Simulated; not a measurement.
Reaction (ligand exchange at a B–C bond): `OB(O)CF` + `FC(F)(F)[SeH]` → `OB(O)[Se]C(F)(F)F` + fluoromethane

Program: an electronic-structure code. Geometries: PBE0-D4/def2-TZVP. ΔE: electronic, gas phase. CCSD(T)/CBS adds triple-zeta CCSD(T) − MP2 to the extrapolated MP2 energy (def2 sets, frozen cores). This one scheme is used for every species. Functionals use def2-TZVPP. B3LYP here is the variant with VWN-RPA as its local correlation; programs differ in this. For Se outer-core shells are correlated without core-valence functions, which leaves a few kJ/mol of doubt a bond. Scalar relativity is left out up to krypton. One conformer a species, not always the lowest.

`OB(O)CF`:

Cartesian coordinates in Å:
```
O -0.619 -1.396 -0.326
B 0.005 -0.304 0.187
O 0.667 -0.259 1.381
C -0.010 1.049 -0.630
F -0.695 0.955 -1.830
H -0.580 -2.191 0.210
H 0.684 -1.074 1.887
H -0.469 1.847 -0.034
H 1.016 1.373 -0.845
```

`FC(F)(F)[SeH]`:

Z-matrix (Å, degrees):
```
C
F 1 1.331
F 1 1.331 2 107.3
F 1 1.331 2 108.2 3 -116.6
Se 1 1.960 2 112.5 3 124.2
H 5 1.468 1 91.8 2 -60.6
```

`OB(O)[Se]C(F)(F)F`:

Z-matrix (Å, degrees):
```
C
F 1 1.349
Se 1 1.955 2 112.8
F 1 1.327 2 107.5 3 -120.5
F 1 1.334 2 106.2 3 124.1
B 3 1.986 1 98.3 2 51.1
O 6 1.352 3 112.7 1 170.4
O 6 1.351 3 126.1 1 -10.4
H 7 0.962 6 112.5 3 176.7
H 8 0.960 6 116.1 3 -5.3
```

`CF`:

Z-matrix (Å, degrees):
```
C
F 1 1.376
H 1 1.092 2 109.1
H 1 1.092 2 109.1 3 -120.0
H 1 1.092 2 109.1 3 120.0
```

| level | ΔE (kJ/mol) | difference from CCSD(T)/CBS |
| --- | --- | --- |
| PBE-D4 | -75.0 | 1.2 |
| r2SCAN-D4 | -76.7 | -0.5 |
| PBE0-D4 | -75.2 | 1.0 |
| B3LYP-D4 | -73.9 | 2.3 |
| ωB97X-V | -72.5 | 3.7 |
| ωB97M-V | -72.3 | 3.9 |
| PBE | -70.8 | 5.4 |
| r2SCAN | -75.5 | 0.7 |
| SCS-MP2/def2-TZVPP | -77.9 | -1.7 |
| CCSD/def2-TZVPP | -72.8 | 3.4 |
| CCSD(T)/def2-TZVPP | -75.9 | 0.3 |
| HF/def2-QZVPP | -65.5 | 10.7 |
| MP2/def2-QZVPP | -82.6 | -6.4 |
| SCS-MP2/def2-QZVPP | -77.7 | -1.5 |
| HF/CBS(def2) | -65.4 | 10.8 |
| MP2/CBS(def2) | -82.9 | -6.7 |
| CCSD(T)/CBS | -76.2 | 0 |

Largest T1 diagnostic among the species: 0.012.

In def2-TZVPP, CCSD(T) changes the Hartree–Fock value by −9.8 kJ/mol (the triples alone add −3.1 kJ/mol) and MP2 changes it by −16.5 kJ/mol. The D4 term adds −6.8 kJ/mol with B3LYP and −3.8 kJ/mol with PBE0; it sums over pairs of atoms, weighted by their polarisabilities, and B3LYP, whose exchange is more repulsive, gets the larger term.

CCSD(T)/CBS has its own doubt, a few kJ/mol and more with outer-core shells, so smaller differences from it don't rank the levels.

Wall times of runs on species here (5 to 10 atoms): PBE-D4/def2-TZVPP single point (4 runs), 0.7 to 2.9 s each on 2 to 4 threads, plus one NVIDIA H100 GPU for one of the runs; B97M-V/def2-TZVPP single point (3 runs), 2.6 to 12 s each on 2 to 4 threads; MP2/def2-QZVPP single point (3 runs), 5.5 to 23 s each on 2 to 4 threads, plus one NVIDIA H100 GPU for one of the runs; PBE0-D4/def2-TZVP vibrational analysis (3 runs), 7.5 s to 2.3 min each on 2 to 4 threads. They ran on various AMD EPYC and Arm Neoverse processors (where recorded). Some hosts and some GPUs were shared, and the program was a development build.
